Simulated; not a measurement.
Results of a calculation; reference values are marked as such.
The dubnium ion Db3+, configuration [Rn] 5f14 6d2 (the NIST ground configuration). Code: a radial shooting solver on a logarithmic mesh with Libxc functionals. Model: Dirac Kohn-Sham, BLYP, spin-unpolarised, spherical densities, finite nucleus; open shells are shared between the two j in proportion to 2j + 1; Fermi nuclear charge, rms radius 5.96 fm (estimated from 0.836 A^(1/3) + 0.57 fm).

Normalised radial functions P(r) = r R(r) (large component), r in bohr:

r,6p1/2,5f5/2
0.001188,0.0302,0.0000
0.001383,0.0342,0.0000
0.00161,0.0388,0.0000
0.001874,0.0440,0.0000
0.002182,0.0500,0.0000
0.00254,0.0570,0.0000
0.002957,0.0649,0.0000
0.003443,0.0741,0.0000
0.004008,0.0845,0.0000
0.004666,0.0963,0.0000
0.005475,0.1104,0.0001
0.006374,0.1253,0.0001
0.007421,0.1414,0.0002
0.008639,0.1585,0.0003
0.01006,0.1758,0.0004
0.01171,0.1924,0.0007
0.01363,0.2067,0.0012
0.01587,0.2167,0.0020
0.01847,0.2195,0.0034
0.0215,0.2120,0.0056
0.02503,0.1908,0.0091
0.02914,0.1526,0.0147
0.03393,0.0957,0.0234
0.0395,0.0205,0.0368
0.04598,-0.0684,0.0567
0.05353,-0.1612,0.0857
0.06232,-0.2426,0.1265
0.07255,-0.2926,0.1815
0.08446,-0.2907,0.2521
0.09832,-0.2222,0.3374
0.1145,-0.0870,0.4323
0.1333,0.0934,0.5262
0.1551,0.2740,0.6022
0.1806,0.3940,0.6385
0.2102,0.3966,0.6114
0.2448,0.2549,0.5015
0.2849,-0.0064,0.3013
0.3317,-0.3075,0.0213
0.3862,-0.5349,-0.3076
0.4496,-0.5858,-0.6383
0.5233,-0.4141,-0.9175
0.6093,-0.0560,-1.1004
0.715,0.4057,-1.1660
0.8323,0.7919,-1.1155
0.969,1.0297,-0.9838
1.128,1.0848,-0.8072
1.313,0.9812,-0.6191
1.529,0.7792,-0.4446
1.78,0.5474,-0.2982
2.072,0.3397,-0.1859
2.412,0.1846,-0.1067
2.808,0.0867,-0.0556
3.269,0.0346,-0.0259
3.806,0.0114,-0.0105
4.43,0.0030,-0.0036
5.158,0.0006,-0.0010
6.004,0.0001,-0.0002
6.99,0.0000,0.0000

6p1/2: eigenvalue -81.531 eV, 4 radial nodes at r = 0.0410, 0.124, 0.284, 0.622 bohr, <r> = 1.22 bohr, 90 % of the charge inside 1.74 bohr. 5f5/2: eigenvalue -51.762 eV, 1 radial node at r = 0.335 bohr, <r> = 0.886 bohr, 90 % of the charge inside 1.38 bohr.

Run time: the calculation behind this took 0.19 s of wall time on one thread (processor not recorded).
